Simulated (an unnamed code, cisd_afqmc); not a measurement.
Species: GeTe, charge 0, triplet. This triplet is an excited state, 2.1 eV above the singlet at CCSD(T)/def2-QZVPP (unnamed code). GeTe (SMILES [Ge]=[Te], triplet).
B3LYP-D3(BJ)/def2-TZVP minimum from the unnamed code:
```xyz
2

Ge     0.0000     0.0000    -1.6237
Te     0.0000     0.0000     0.9992
```
Charge 0, spin multiplicity 3.

Total energies in def2-SVP, 10 correlated electrons, 23 frozen orbitals. Radicals and triplets start from unrestricted determinants; spin-orbit coupling is neglected. Correlated methods leave the cores frozen (noble-gas shells, and filled d and f shells in the p block). Past Kr the def2 sets carry scalar-relativistic core potentials. AFQMC is phaseless with a CISD trial state; ± is one standard error, without the phaseless bias. Outlying blocks are dropped, and bars are widened where a walk drifts. Over all cases where full CI ran beside it in this data, AFQMC minus full CI had a median of +0.1 mEh and passed +0.4 mEh in a tenth of the cases. Spin-orbit terms, left out, reach several kcal/mol for Br and I, and more for heavier atoms. The UHF reference of GeTe ([Ge]=[Te], triplet) is spin-contaminated (<S^2> up to 0.03 over the pure value in the sets run). The spin of GeTe ([Ge]=[Te], triplet) was assumed, and the UHF determinant is the lowest solution found for it. One determinant describes this state poorly: the largest double amplitude is 0.09 in the CCSD(T) run, 0.60 in CCSDT(Q) and 0.92 in CCSDTQ, where a second determinant weighs about as much as the reference. The coupled-cluster rows may thus follow different roots, and the differences from CCSDTQ aren't typical of single-reference molecules.

The bar of a AFQMC/CISD walk is widened from 0.21 to 0.28 mEh, since its error had not levelled off in the blocking analysis, or few joins of blocks were possible.

| method | program | energy (Eh) | minus CCSDTQ (mEh) |
|---|---|---|---|
| HF | unnamed code | -2342.09442 | 170.68 |
| MP2 | unnamed code | -2342.22381 | 41.29 |
| CCSD | unnamed code | -2342.25126 | 13.84 |
| CCSD(T) | unnamed code | -2342.25750 | 7.60 |
| CCSDT(Q) | unnamed code | -2342.26478 | 0.32 |
| CCSDTQ | unnamed code | -2342.26510 | 0.00 |
| AFQMC/CISD | cisd_afqmc | -2342.2588 ± 0.0003 | 6.3 ± 0.3 |

Rough core times of the unnamed code's runs on a shared machine: CCSD(T) 60 s, CCSDT(Q) 2 min, CCSDTQ 40 min.
